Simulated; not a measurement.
One change: `[SeH][SiH]1[CH2][AlH]1` becomes `C[SiH]1[CH2][AlH]1`.

PBE0-D4/def2-TZVP geometries, multiplicity 1. Each molecule was computed in one conformer, which needn't be the lowest.

Scalar relativity is left out up to krypton.

| property | `[SeH][SiH]1[CH2][AlH]1` |
| --- | --- |
| LUMO energy (PBE0/def2-TZVPP) / eV | -2.03 |
| size of the dipole moment (B3LYP/def2-TZVPP) / D | 2.09 |
| HOMO energy (ωB97M-V/def2-TZVPP) / eV | -8.00 |
| HOMO energy (PBE0/def2-TZVPP) / eV | -6.08 |
| size of the dipole moment (PBE/def2-TZVPP) / D | 1.98 |
| HOMO–LUMO gap (ωB97M-V/def2-TZVPP) / eV | 7.63 |

**Question.** What does the change do to each property? (An estimate is asked.)

**Answer.** Computed: 
| property | `C[SiH]1[CH2][AlH]1` | shift |
| --- | --- | --- |
| LUMO energy (PBE0/def2-TZVPP) / eV | -1.68 | 0.35 |
| size of the dipole moment (B3LYP/def2-TZVPP) / D | 0.61 | -1.48 |
| HOMO energy (ωB97M-V/def2-TZVPP) / eV | -7.74 | 0.26 |
| HOMO energy (PBE0/def2-TZVPP) / eV | -5.79 | 0.29 |
| size of the dipole moment (PBE/def2-TZVPP) / D | 0.67 | -1.31 |
| HOMO–LUMO gap (ωB97M-V/def2-TZVPP) / eV | 7.71 | 0.08 |

With PBE0 the HOMO rises by 0.29 eV and the LUMO rises by 0.35 eV, so the gap widens by about 0.06 eV. PBE moves the HOMO by 0.29 eV and ωB97M-V by 0.26 eV. Dipoles are sizes alone; their direction can turn.

B3LYP here is the variant with VWN-RPA as its local correlation; programs differ in this.

Spin–orbit coupling is left out; it splits and shifts lone-pair levels of the heavy atoms by tenths of an eV.

Wall times of runs on species here (9 to 11 atoms): PBE0-D4/def2-TZVPP single point (2 runs), 3.1 to 3.2 s each on 2 to 4 threads; B97M-V/def2-TZVPP single point, 9 s on 2 threads; wB97M-V/def2-TZVPP single point (2 runs), 12 s each on 2 to 4 threads; PBE0-D4/def2-TZVP relaxation (2 runs), 23 to 51 s each on 2 to 4 threads; PBE0-D4/def2-TZVP vibrational analysis, 2.3 min on 2 threads. They ran on AMD EPYC 9B14 or Arm Neoverse V1. The hosts were shared, so the times are rough. The program was a development build.
